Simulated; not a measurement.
Bk4+, 93 electrons, occupied as [Xe] 4f14 5d10 5f(up 4, down 4) 6p6 6s(up 0.75, down 0.25) (fractional occupations, a model configuration). Method: scalar-relativistic Kohn-Sham, PBEsol, spin-polarised, spherical densities, finite nucleus; Fermi nuclear charge, rms radius 5.82 fm (estimated from 0.836 A^(1/3) + 0.57 fm); computed with a radial shooting solver on a logarithmic mesh with Libxc functionals.

Radial electron density D(r) = 4 pi r^2 rho(r):

r (bohr)   D(r) (e/bohr)   spin D(r)
0.0005185          12.56     0.00150
0.0006915          18.35     0.00217
0.0009297          26.73     0.00312
0.00124            37.86     0.00435
0.001667           52.95     0.00592
0.002224           71.30     0.00767
0.002966           92.47     0.00937
0.003987           114.8      0.0105
0.005318           132.9      0.0103
0.007093           142.2     0.00814
0.009537           139.4     0.00399
0.01272            129.0    0.000453
0.0171             125.1     0.00219
0.02281            143.5      0.0120
0.03042            178.0      0.0226
0.0409             193.3      0.0168
0.05455            169.3   -0.000515
0.07276            154.3      0.0124
0.09782            182.3      0.0439
0.1305             174.7      0.0110
0.1754             123.4      0.0185
0.234              131.5      0.0800
0.312              126.9    0.000246
0.4195             66.99       0.117
0.5595             47.36       0.122
0.7523             40.04     0.00278
1.003              23.23       0.448
1.338              13.48       0.554
1.799              6.328       0.190
2.4                1.579      0.0168
3.201             0.1635   -0.000832
4.303           0.005021  -0.0000872

D(r) has 4 maxima, at r = 0.00768, 0.0393, 0.110, 0.268 bohr, and minima at 0.0159, 0.0693, 0.193 bohr, inside which lie 1.83, 10.79, 30.24 electrons.

Run time: the run behind this took 0.43 s of wall time on one thread (processor not recorded).
